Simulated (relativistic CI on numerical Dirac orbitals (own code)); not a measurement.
Computed by Dirac-Coulomb-Breit CI, separate exchange-only KLI orbitals for each configuration, a model potential for QED, unscaled Slater integrals (own radial code, finite nucleus).

Configurations in the expansion (outside the closed core [Ne]): 3s, 3p, 3d, 4s, 4p, 4d, 4f, 5s, 5p, 5d, 5f, 5g, 6s, 6p, 6d, 7s, 7p. Levels of other configurations are missing.

At this charge energies of transitions that change n are usually good to better than 1 %, and those within a shell (Δn = 0) to a few per cent.

Outline of the computed level scheme of No XCII. Lowest level of each configuration: 3s ²S1/2 at 0.0 eV; 3p ²P°1/2 at 272.3 eV; 3d ²D3/2 at 2388.1 eV; 4s ²S1/2 at 7339.8 eV; 4p ²P°1/2 at 7450.1 eV; 4d ²D3/2 at 8305.9 eV; 4f ²F°5/2 at 8514.4 eV; 5s ²S1/2 at 10562.1 eV; 5p ²P°1/2 at 10616.6 eV.

Some strong electric-dipole decays among the lowest 15 levels: 4f ²F°7/2 → 3d ²D5/2 (1.0e+15 s⁻¹); 4f ²F°5/2 → 3d ²D3/2 (1.0e+15 s⁻¹); 4d ²D5/2 → 3p ²P°3/2 (4.9e+14 s⁻¹); 4p ²P°1/2 → 3s ²S1/2 (3.3e+14 s⁻¹); 4d ²D3/2 → 3p ²P°1/2 (3.2e+14 s⁻¹); 4s ²S1/2 → 3p ²P°3/2 (2.9e+14 s⁻¹); 5p ²P°1/2 → 3s ²S1/2 (1.7e+14 s⁻¹); 5s ²S1/2 → 3p ²P°3/2 (1.3e+14 s⁻¹).

The calculation behind this took 1.4 s (wall time) on one thread (processor not recorded).
